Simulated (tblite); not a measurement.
Compound: C6H9N3OSi.
Atom-mapped SMILES: `[CH2:1]=[CH:2][n:3]1[n:4][n:5][c:6]([C:7]([CH3:8])=[O:9])[c:10]1[SiH3:11]` (hydrogens: H12, H13 on C1; H14 on C2; H15, H16, H17 on C8; H18, H19, H20 on Si11)

Structure used (GFN2-xTB), in Å, numbered top down from 1:
```xyz
20
C6H9N3OSi angstrom
C      3.6987   -0.6330   -0.0413
C      2.6536    0.1785   -0.0500
N      1.3447   -0.2881   -0.0845
N      1.0626   -1.6104   -0.1150
N     -0.1948   -1.7691   -0.1437
C     -0.7856   -0.5493   -0.1327
C     -2.1909   -0.2089   -0.1547
C     -3.1784   -1.3330   -0.1947
O     -2.5017    0.9725   -0.1392
C      0.2034    0.4312   -0.0940
Si    -0.2222    2.2620   -0.0676
H      4.7006   -0.2473   -0.0135
H      3.5662   -1.7005   -0.0612
H      2.7258    1.2555   -0.0298
H     -3.0263   -1.9717    0.6730
H     -4.1945   -0.9482   -0.2072
H     -2.9914   -1.9402   -1.0781
H     -0.9089    2.5593    1.1798
H      1.0906    2.9431   -0.0269
H     -0.8567    2.6085   -1.3299
```

Computed with GFN2-xTB (tblite): harmonic, unscaled wavenumbers at the GFN2-xTB geometry, gas phase. Errors from tens to a few hundred cm⁻¹ against measured bands are possible. Modes of hydrogen on silicon can be 10 to 20 % off. One conformer, not necessarily the lowest.

Harmonic wavenumbers (cm⁻¹): 51.9, 66.4, 93.4, 109.1, 113.1, 159.2, 192.9, 252.3, 259.4, 308.2, 324.4, 405.6, 512.1, 513.0, 548.1, 578.5, 599.1, 628.3, 644.7, 700.2, 717.6, 719.8, 744.1, 835.5, 849.9, 875.2, 970.9, 991.0, 991.4, 995.7, 1045.6, 1081.2, 1210.2, 1224.7, 1267.2, 1318.5, 1360.5, 1366.8, 1425.8, 1437.2, 1438.8, 1442.1, 1497.5, 1676.2, 1682.2, 2132.7, 2326.3, 2348.4, 3024.4, 3035.6, 3057.0, 3092.9, 3127.0, 3167.2.

A = 1627, B = 758.7, C = 522.5 MHz; mass 167.051 u (most abundant isotopes); point group Cs, symmetry number 1.

Problem. Zero-point energy?

Solution. Half the sum of the wavenumbers: 30768 cm⁻¹ = 368.07 kJ/mol.

Problem. What is S at 350 K and 1 bar for an ideal gas of classical rigid rotors and harmonic oscillators?

Solution. Translation 176.02, rotation 129.98, vibration 181.31: S = 487.3 J/(mol K).

Problem. And Cp and H(350 K) − H(0)?

Solution. Cp = 216.30 J/(mol K), of which vibrations give 183.04 (their classical limit is 54 R = 449.0); H(350 K) − H(0) = 44.75 kJ/mol without the zero-point energy, 33.11 from vibrations.

Problem. Blend soft modes into free rotors: weight 1/[1 + (100 cm⁻¹/ν̃)⁴] for the oscillator and the rest for a rotor with moment μB/(μ + B), μ = h/(8π²ν), B = 10⁻⁴⁴ kg m². What vibrational entropy results?

Solution. 167.57 J/(mol K) in place of 181.31, which changes −T·S at 350 K by +4.81 kJ/mol.

Problem. Which modes carry the vibrational entropy at 350 K?

Solution. 51.9 cm⁻¹: 21.17; 66.4 cm⁻¹: 19.14; 93.4 cm⁻¹: 16.32; 109.1 cm⁻¹: 15.05; 113.1 cm⁻¹: 14.76; 159.2 cm⁻¹: 11.99 J/(mol K); the other 48 give 82.88 together.

Problem. What must be added to the electronic energy to get the Gibbs energy at 350 K and 1 bar?

Solution. ZPE + [H(350 K) − H(0)] − T·S = 368.07 + 44.75 − 170.56 = 242.26 kJ/mol.

Problem. How do the functions run with temperature in this model?

Solution. 
```
 T (K)  S (J/(mol K))  Cp (J/(mol K))  H − H(0) (kJ/mol)  G − H(0) (kJ/mol)  ln q(vib)
   150          351.5           116.5              11.29             -41.44       3.81
   250          423.0           167.8              25.50             -80.25       7.15
298.15          454.6           191.9              34.16            -101.38       8.73
   400          517.6           238.0              56.12            -150.93      12.04
   600          627.9           305.8             110.97            -265.77      18.31
   900          764.8           367.8             212.88            -475.43      26.95
```

q(vib) and H(0) count from the zero-point level.

Hindered rotation and anharmonicity are outside this model. Other conformers, if any are populated, would add a mixing term that is left out.
